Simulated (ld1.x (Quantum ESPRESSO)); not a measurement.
# actinium: TM pseudisation with LDA (PZ), non-relativistic reference atom.

| Quantity | Value |
| --- | --- |
| Element | actinium |
| Generator | ld1.x (Quantum ESPRESSO) 7.5 |
| Type | norm-conserving Troullier–Martins (Kleinman–Bylander form) |
| Functional | LDA (PZ) |
| Relativity | non-relativistic |
| Frozen core | [Xe] 4f14 5d10 |
| Valence charge | 11 |
| Reference configuration | 5f0 6s2 6p6 6d1 7s0 7p0 (charge +2) |
| Partial waves | 6s (bound): rc 1.75 bohr; 6p (bound): rc 0.90 bohr; 6d (bound): rc 4.10 bohr; 5f (bound, empty): rc 1.90 bohr |
| Local potential | the f channel |
| Core correction | a·sin(br)/r model core, default radius (core density twice the valence density) |

**Question.** Does the generator finish with these settings?

**Answer.** No. ld1.x (Quantum ESPRESSO) 7.5 stopped with "run_pseudo: Errors in PS-KS equation": the pseudo-atom solver did not find the valence states with the expected number of nodes, which is the usual sign of a ghost state. The 6p radius of 0.90 bohr lies inside the outermost node of the all-electron wave at 0.99 bohr. Before that it printed "Warning: n=2, l=1 expected 0 nodes, found 1".

Cost: the calculation behind this lasted 0.9 s of wall time on one thread (processor not recorded).
